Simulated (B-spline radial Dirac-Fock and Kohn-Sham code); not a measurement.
## Compton profile of Pa⁵⁵⁺

System: Pa⁵⁵⁺, configuration [Ar] 3d10 4s2 4p6.

The run's input, task.json:

```json
{"items": [{
  "Z": 91,
  "q": 55,
  "cfg": [[1, 0, 2], [2, 0, 2], [2, 1, 6], [3, 0, 2], [3, 1, 6], [3, 2, 10], [4, 0, 2], [4, 1, 6]],
  "A": 231,
  "rrms": 5.6995,
  "do": ["scatter"],
  "s": [0.0, 0.09, 0.11, 0.13, 0.15, 0.18, 0.22, 0.26, 0.31, 0.36, 0.43, 0.52, 0.62, 0.74, 0.88, 1.05, 1.25, 1.49, 1.77, 2.11, 2.52, 3.0, 3.57],
  "pz": [0, 0.1, 0.14, 0.19, 0.26, 0.35, 0.48, 0.66, 0.91, 1.2, 1.7, 2.3, 3.2, 4.4, 6.0, 8.3, 11.0, 16.0, 21.0, 29.0, 40.0],
  "hv_scatter": [2000, 5000, 10000, 30000, 50000, 100000, 200000, 500000]
}]}
```

Launch: `python xray_run.py task.json out`

Level of theory: the impulse approximation on Dirac-Fock densities; an atomic code on a B-spline grid. pz is in atomic units of momentum; subshell profiles are per electron, for a selection of subshells; open shells are spread over both j values by their weights.

```
 pz  J total  J 2p1/2   J 4s1/2   J 4p3/2
3.2    1.189   0.0130    0.0555    0.0617
4.4    1.073   0.0130    0.0345    0.0519
  6   0.9046   0.0130    0.0182    0.0340
8.3   0.7093   0.0129    0.0134    0.0139
 11   0.5698   0.0127    0.0120   0.00720
 16   0.3800   0.0120   0.00357   0.00569
 21   0.2363   0.0108   0.00151   0.00198
 29   0.1202  0.00819   0.00117  0.000528
 40  0.05632  0.00485  0.000275  0.000448
```

Task: What is the peak value J(0), and which subshell contributes most to it?

Result: J(0) = 1.329. The 4p3/2 subshell gives the largest part, 20 %.

Mean momentum ⟨p⟩ by subshell (a.u.): 1s1/2 109, 2s1/2 38.8, 2p1/2 50.4, 2p3/2 40.9, 3s1/2 19.7, 3p1/2 23.4, 3p3/2 20.6, 3d3/2 24.6, 3d5/2 23.7, 4s1/2 12.1, 4p1/2 13.5, 4p3/2 12.5.

Values without a named source are computed, but for edge energies of neutral atoms, which are taken from tables.
